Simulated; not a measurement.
Total energies of NbS(OiPr)3 (C9H21NbO3S) from the program at PBE0-D4/def2-TZVP, gas phase (1 Eh = 27.2114 eV = 2625.5 kJ/mol). The reference geometry is relaxed at PBE-D4/def2-SVP.

| state | geometry | energy (Eh) |
| --- | --- | --- |
| charge 0 singlet | reference | -1036.11869 |
| charge 1 doublet | reference | -1035.79804 |
| charge 1 doublet | relaxed at PBE-D4/def2-SVP | -1035.82608 |
| charge -1 doublet | reference | -1036.11535 |
| free Nb atom (sextet) | – | -56.81952 |
| free S atom (triplet) | – | -397.97371 |
| free O atom (triplet) | – | -75.01860 |
| free C atom (triplet) | – | -37.80537 |
| free H atom (doublet) | – | -0.50104 |

In the def2 sets Nb takes a core potential; there is no spin–orbit coupling. Single mean-field runs in def2-TZVP are fitted with def2-universal-jkfit.

**Question.** Work out the vertical ionisation energy to the doublet.

**Answer.** E(charge 1 doublet) − E(charge 0 singlet) = -1035.79804 − (-1036.11869) = 0.32065 Eh = 8.73 eV. For comparison, −ε of the highest occupied level is 7.14 eV at this level, 1.59 eV less.

**Question.** Work out the vertical electron affinity, to the doublet.

**Answer.** E(charge 0 singlet) − E(charge -1 doublet) = -1036.11869 − (-1036.11535) = -0.00334 Eh = -0.09 eV; so near zero that its sign isn't settled. The basis lacks diffuse functions, which makes affinities too small.

**Question.** Give the fundamental gap IE − EA, the Mulliken electronegativity (IE + EA)/2 and the hardness (IE − EA)/2.

**Answer.** From the values in Eh: IE − EA = 0.32065 − (-0.00334) = 0.32399 Eh = 8.82 eV; (IE + EA)/2 = 4.32 eV; (IE − EA)/2 = 4.41 eV. The HOMO–LUMO gap of the same run is 5.84 eV, 2.98 eV smaller than the fundamental gap.

**Question.** How much does the charge 1 doublet relax, and what is the adiabatic ionisation energy?

**Answer.** Relaxation: -1035.79804 − (-1035.82608) = 0.02804 Eh = 0.76 eV. Adiabatic ionisation energy: 0.29261 Eh = 7.96 eV, without zero-point energy. 

**Question.** What is the binding energy per atom against free atoms?

**Answer.** Atoms: 1 × (-56.81952) + 1 × (-397.97371) + 3 × (-75.01860) + 9 × (-37.80537) + 21 × (-0.50104) = -1030.61920 Eh. Binding: -1030.61920 − (-1036.11869) = 5.49949 Eh = 149.65 eV, or 4.28 eV for each of 35 atoms (no zero-point energy, no counterpoise term).

At PBE0-D4/def2-TZVP the highest occupied level of the charge -1 doublet lies above zero (up to 1.62 eV). Energy differences put its binding near zero (-0.09 eV; vertical, to the charge 0 singlet, at PBE0-D4/def2-TZVP), which leaves it undecided.

Timing: 4 timed runs behind this (PBE0-D4/def2-TZVP single point; inputs of 35 atoms) needed 5.5 to 12 s of wall time each, on one NVIDIA H100 GPU, with 2 threads of AMD EPYC 7R13. Launch command: `dft run in.yaml --threads 2 --pin off --events-out ev --progress --plain --max-ram 22528MiB --backend cuda --devices 0, --max-vram 18GiB`. The hosts and some GPUs were shared with other jobs. The program was a development build.
